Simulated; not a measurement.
All-electron atom: As V in [Ar] 3d9 4s1 4d1 (not the ground configuration).

All-electron calculation, scalar-relativistic Kohn-Sham, exchange-only LDA, spin-polarised, spherical densities, point nucleus; open shells are filled with parallel spins first. Program: a radial shooting solver on a logarithmic mesh with Libxc functionals.

Energy parts (eV):
total: -61189.067
kinetic: 62405.746
electron-nucleus: -145836.693
Hartree: 24300.867
exchange: -2058.988

Orbitals (lengths in bohr, moments of r in powers of bohr; <r^-3> diverges for s and p1/2; r(90%) holds 90 % of the orbital's charge):
orbital  occ.  eigenvalue (eV)  <r^-3>  r(90%)      <r>
1s up       1        -11765.47       -  0.0814  0.04556
1s down     1        -11765.32       -  0.0814  0.04556
2s up       1        -1552.031       -   0.314   0.2031
2s down     1        -1550.845       -   0.314   0.2030
2p up       3        -1370.544    1104   0.290   0.1774
2p down     3        -1369.611    1105   0.290   0.1773
3s up       1        -254.4224       -   0.886   0.5941
3s down     1        -252.5441       -   0.885   0.5942
3p up       3        -198.0760   157.9   0.932   0.6094
3p down     3        -196.1744   157.6   0.931   0.6091
3d up       5        -104.9167   18.14    1.06   0.6440
3d down     4        -102.8193   18.20    1.06   0.6412
4s up       1         -63.3877       -    2.33    1.611
4s down     0         -58.7419       -    2.31    1.592
4d up       1         -31.4257   1.828    3.44    2.327
4d down     0         -26.5931   1.708    3.64    2.421

The highest occupied level is 4d up at -31.426 eV. The configuration is held as typed, so some empty levels lie below it. Spin moment in Bohr magnetons: 3. Summed over all electrons, <r^2> = 17.46 bohr^2, which gives a Langevin (diamagnetic) susceptibility term of -13.8 x 10^-6 cm^3/mol. The density falls to 0.001 e/bohr^3 at r = 3.52 bohr.

Run time: the calculation behind this took 0.12 s (wall time) on one thread (processor not recorded).
